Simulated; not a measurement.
Species: Fr2+. Configuration: [Hg] 6p4.5 7p0.5 (fractional occupations, a model configuration). All-electron calculation, non-relativistic Kohn-Sham, PBE, spin-polarised, spherical densities, point nucleus; open shells are filled with parallel spins first (spin-orbit coupling, left out, can overturn this in heavy ions); relativity is left out, which matters for an element this heavy. Program: a radial shooting solver on a logarithmic mesh with Libxc functionals.

Local quantities along the radius. ELF = 1/(1 + alpha^2) is the electron localisation function; alpha = (tau - tau_W)/tau_unif compares the Pauli kinetic energy density with that of the uniform gas (summed over spins); -r V(r) is the screened charge that the Kohn-Sham potential of spin up presents (atomic units); r v_xc is r times the local exchange-correlation potential of spin up (hartree bohr); 4 pi r^2 rho is in e/bohr.

r (bohr),ELF,alpha,-r V(r),r v_xc,4 pi r^2 rho
0.001299,0.999,0.02688,86.33,-0.1281,8.029
0.001537,0.999,0.02842,86.20,-0.1437,10.78
0.001804,0.999,0.03026,86.06,-0.1606,14.17
0.002117,0.999,0.03257,85.89,-0.1798,18.48
0.002484,0.999,0.03551,85.69,-0.2014,23.88
0.002939,0.998,0.03952,85.44,-0.2268,30.88
0.003449,0.998,0.04457,85.17,-0.2535,38.93
0.004047,0.997,0.05133,84.85,-0.2826,48.34
0.004787,0.996,0.06112,84.45,-0.3156,59.52
0.005618,0.995,0.07433,84.02,-0.3487,71.05
0.006593,0.991,0.09343,83.51,-0.3827,82.80
0.007737,0.985,0.1219,82.92,-0.4166,93.89
0.009152,0.972,0.1686,82.21,-0.4506,103.6
0.01074,0.946,0.2398,81.42,-0.4800,109.9
0.0126,0.888,0.3551,80.53,-0.5049,112.6
0.01479,0.774,0.5396,79.51,-0.5246,111.6
0.0175,0.592,0.8304,78.29,-0.5400,107.9
0.02053,0.424,1.164,76.97,-0.5517,104.6
0.02409,0.339,1.398,75.48,-0.5678,104.6
0.02827,0.353,1.355,73.82,-0.6072,110.7
0.03345,0.463,1.076,71.89,-0.6848,124.3
0.03925,0.603,0.8109,69.85,-0.7732,141.0
0.04606,0.695,0.6623,67.59,-0.8508,155.0
0.05449,0.702,0.6515,64.95,-0.9063,160.0
0.06394,0.615,0.7913,62.21,-0.9302,153.6
0.07504,0.468,1.066,59.23,-0.9343,141.8
0.08806,0.381,1.273,56.05,-0.9505,134.8
0.1042,0.441,1.125,52.53,-1.034,139.6
0.1222,0.589,0.8351,49.02,-1.154,150.2
0.1434,0.680,0.6854,45.36,-1.236,152.0
0.1683,0.630,0.7665,41.57,-1.242,135.8
0.1991,0.420,1.175,37.49,-1.182,109.3
0.2337,0.313,1.482,33.58,-1.158,95.57
0.2742,0.452,1.100,29.80,-1.306,100.8
0.3244,0.668,0.7043,25.93,-1.468,110.0
0.3807,0.726,0.6138,22.46,-1.516,101.6
0.4467,0.623,0.7771,19.30,-1.426,75.60
0.5243,0.373,1.295,16.46,-1.259,48.81
0.6202,0.275,1.623,13.82,-1.158,34.43
0.7278,0.491,1.018,11.72,-1.271,31.56
0.854,0.701,0.6525,9.835,-1.348,29.25
1.002,0.686,0.6758,8.171,-1.304,22.89
1.186,0.482,1.036,6.705,-1.166,14.72
1.391,0.299,1.531,5.597,-1.044,9.297
1.633,0.342,1.386,4.806,-1.042,6.691
1.916,0.591,0.8327,4.240,-1.096,5.299
2.266,0.757,0.5659,3.745,-1.066,3.784
2.66,0.699,0.6561,3.328,-0.9274,2.240
3.121,0.336,1.405,2.990,-0.7503,1.069
3.692,0.054,4.168,2.788,-0.6451,0.4385
4.333,0.036,5.186,2.622,-0.5369,0.2266
5.085,0.112,2.818,2.600,-0.5551,0.1552
5.967,0.196,2.026,2.482,-0.4622,0.1013
7.058,0.138,2.499,2.436,-0.4294,0.04894
8.283,0.050,4.367,2.413,-0.4114,0.01724
9.72,0.009,10.38,2.308,-0.3078,0.003978
11.41,0.001,34.36,2.177,-0.1769,0.0005621

On this mesh the ELF has minima near r = 0.024, 0.088, 0.23, 0.62, 1.4, 4.3 bohr, which separate the shells, and maxima near 0.054 (0.70), 0.14 (0.68), 0.38 (0.73), 0.85 (0.70), 2.3 (0.76), 6.0 (0.20).

Self-consistent cycle (total energy in hartree, residual of the potential): 1: -22471.50661, 9e+00; 2: -22476.93249, 4e+00; 3: -22478.41226, 9e-01; 4: -22478.41962, 2e-01; 5: -22478.42237, 5e-02; 6: -22478.42266, 1e-02; 7: -22478.42267, 1e-04; 8: -22478.42267, 4e-04; 9: -22478.42267, 1e-05; 10: -22478.42267, 6e-06; 11: -22478.42267, 3e-06; 12: -22478.42267, 1e-07; 13: -22478.42267, 8e-09.

The run behind this needed 0.24 s of wall time on one thread of Arm Neoverse V2. The host was shared, so the time is rough.
